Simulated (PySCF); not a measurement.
Ground-state electric properties of a mixed set of molecules.

All values: PBE0/def2-SVPD (PySCF) at GFN2-xTB geometries, gas phase, one conformer each. Core orbitals are frozen in the response; Δα² is half the sum of the squared differences of the principal polarisabilities.

(1) Rank by HOMO–LUMO gap, lowest first.
A. `C[C@@H]1CC(F)=CS1(=O)=O`
B. `NP(C(F)(F)F)C(F)(F)F`
C. `CC(C)(C)O[SiH2]O`

(2) Rank by dipole moment, highest first.
A. `[CH3:1][P@H:2](=[O:3])[CH2:4][CH2:5][PH2:6]` with C1–P2–C4–C5 172°, P2–C4–C5–P6 54°, C4–C5–P6–H 167° and 75°
B. `[CH3:1][C:2]([CH3:3])([CH3:4])[O:5][SiH2:6][OH:7]` with C2–O5–Si6–O7 179°, O5–Si6–O7–H -22°
C. `[NH2:1][P:2]([C:3]([F:4])([F:5])[F:6])[C:7]([F:8])([F:9])[F:10]` with H–N1–P2–C3 60° and -158°

## Answers

(1) A (7.43 eV), B (8.06 eV), C (8.42 eV).

(2) A (4.32 D), C (2.82 D), B (2.22 D).

All values together:

| SMILES | formula | μ (D) | HOMO (eV) | LUMO (eV) | α (Å³) | Δα (Å³) | electrons | α per electron (Å³) |
| --- | --- | --- | --- | --- | --- | --- | --- | --- |
| NP(C(F)(F)F)C(F)(F)F | C2H2F6NP | 2.82 | -8.60 | -0.55 | 9.29 | 1.37 | 90 | 0.103 |
| C[P@H](=O)CCP | C3H10OP2 | 4.32 | -7.23 | 0.20 | 13.17 | 3.97 | 66 | 0.200 |
| CC(C)(C)O[SiH2]O | C4H12O2Si | 2.22 | -7.97 | 0.45 | 11.97 | 1.55 | 66 | 0.181 |
| C[C@@H]1CC(F)=CS1(=O)=O | C5H7FO2S | 4.37 | -8.20 | -0.78 | 12.02 | 3.37 | 78 | 0.154 |

Conformers: `[NH2:1][P:2]([C:3]([F:4])([F:5])[F:6])[C:7]([F:8])([F:9])[F:10]` with H–N1–P2–C3 60° and -158°; `[CH3:1][P@H:2](=[O:3])[CH2:4][CH2:5][PH2:6]` with C1–P2–C4–C5 172°, P2–C4–C5–P6 54°, C4–C5–P6–H 167° and 75°; `[CH3:1][C:2]([CH3:3])([CH3:4])[O:5][SiH2:6][OH:7]` with C2–O5–Si6–O7 179°, O5–Si6–O7–H -22°; `[CH3:1][C@@H:2]1[CH2:3][C:4]([F:5])=[CH:6][S:7]1(=[O:8])=[O:9]` with C1–C2–C3–C4 -145°, C2–C3–C4–F5 -163°, C4–C6–S7–O8 98°, C1–C2–S7–C6 147°.

Cost: 4 timed runs behind this (TDDFT PBE0/def2-SVPD; inputs of 12 to 19 atoms) took 47 s to 2.3 min of wall time each, on one thread of Arm Neoverse V1 (where recorded). Some hosts were shared with other jobs.
